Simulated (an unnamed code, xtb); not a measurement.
## CH2BClSi: which of two structures lies lower

We compare X, a singlet given by its coordinates, with Y, a singlet given by its coordinates. Both are isolated molecules in the gas phase, relaxed with PBE0-D3(BJ)/def2-SVP.

X (Å):

```xyz
6

C    -1.3560    0.1762   -0.8163
B    -1.1889    0.4007    0.6363
Cl   -1.9911    2.0118    1.1915
Si   -1.7614    1.7997   -1.3411
H    -0.9987   -0.6949   -1.3702
H    -0.6136   -0.1700    1.5251
```

Close contacts (Å): C1–B2 1.48, C1–Si4 1.75, B2–Cl3 1.88, B2–Si4 2.49, Cl3–Si4 2.55, C1–H5 1.09, B2–H6 1.20.

Y (Å):

```yaml
atoms:
  - { symbol: C, position_ang: [-0.6771, -0.8533, -0.4889] }
  - { symbol: B, position_ang: [0.3384, -0.0038, 0.1147] }
  - { symbol: Cl, position_ang: [0.4848, 1.4566, 1.0737] }
  - { symbol: Si, position_ang: [0.7247, -1.7843, -1.0267] }
  - { symbol: H, position_ang: [-1.7625, -0.8625, -0.5483] }
  - { symbol: H, position_ang: [1.5201, -0.4816, -0.1386] }
```

Close contacts (Å): C1–B2 1.46, C1–Si4 1.77, B2–Cl3 1.75, B2–Si4 2.15, C1–H5 1.09, B2–H6 1.30, Si4–H6 1.77.

Energies in hartree; the thermal terms are from PBE0-D3(BJ)/def2-SVP harmonic frequencies (ideal gas, rigid rotor, one conformer each, 298.15 K, 1 atm) and include the zero-point energy:

```
                               X           Y
E, CCSD(T)/def2-TZVP  −812.768738  −812.779537
   zero-point energy     0.029163     0.030065
        H(298 K) − E     0.035073     0.035562
        G(298 K) − E     0.000449     0.001900
```

Q: Work out ΔE, ΔE₀, ΔH and ΔG for X → Y in kcal/mol (1 Eh = 627.51 kcal/mol) and the equilibrium ratio [Y]/[X].

A: 1. ΔE = −812.779537 − (−812.768738) = −0.010799 Eh = −6.78 kcal/mol.
2. ΔE₀ = ΔE + ΔZPE = −0.010799 + (+0.000902) Eh = −6.21 kcal/mol.
3. ΔH = ΔE + (+0.000489) Eh = −6.47 kcal/mol.
4. ΔG = ΔE + (+0.001451) Eh = −5.87 kcal/mol, so ΔS = (ΔH − ΔG)/T = −8.5 J/(mol K).
5. kT = 0.9442 mEh, so K = [Y]/[X] = exp(−ΔG/kT) = exp(+9.90) ≈ 2.0 × 10^4.

Structure Y is favoured at this temperature. An error of 1 kcal/mol in ΔG would change K by a factor of 5.4. Mirror images and further conformers aren't counted.

Other levels gave ΔE = −8.8 (PBE0-D3(BJ)/def2-SVP); −4.7 (HF/def2-TZVP); −7.5 (MP2/def2-TZVP) kcal/mol. The correlated steps freeze 12 core orbitals. Programs: unnamed code.

The unnamed code was a development build.
